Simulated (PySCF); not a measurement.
## Electric field gradients of Isopropyl Iodide (CC(C)I, C$_{3}$H$_{7}$I)

Structure with atom numbers: `[CH3:1][CH:2]([CH3:3])[I:4]` (H(Xn): hydrogen on atom n).

Level of theory for the field gradients with picture change: PBE0/pcSseg-1 (x2c-TZVPall-2c with s functions decontracted on I), spin–orbit X2C-1e with SNSO screening, isolated molecule, finite nuclei, PBE0-D3(BJ)/def2-SVP geometry (PySCF 2.14.0).

Quadrupole moments (barn): 127I -0.696.

**Question.** Give Vzz, the asymmetry η and eQq/h.

**Answer.** 
```csv
nucleus,atoms,Vzz (au),η,eQq/h (MHz)
127I,I4,11.127,0.01,-1819.7
```

**Question.** Where would the pure NQR of 127I at I4 lie?

**Answer.** I = 5/2 and η near 0: ν(±1/2 ↔ ±3/2) = 3/20 |eQq/h| = 273 MHz and ν(±3/2 ↔ ±5/2) = 546 MHz, for the free molecule; solids mostly lie some per cent lower.

**Question.** What do the heavy atoms' gradients become without picture change?

**Answer.** 
| atoms | with picture change | without |
| --- | --- | --- |
| I4 | 11.127 | 12.107 |

Vzz in au. Without picture change the untransformed operator acts on decoupled orbitals, whose amplitude near the nucleus is too large.

The PySCF run behind this (11 atoms in its input) took 2.9 min of wall time on one thread of Arm Neoverse N1, with a peak memory of 1.1 GiB. The host was shared with other jobs, which can slow a run.
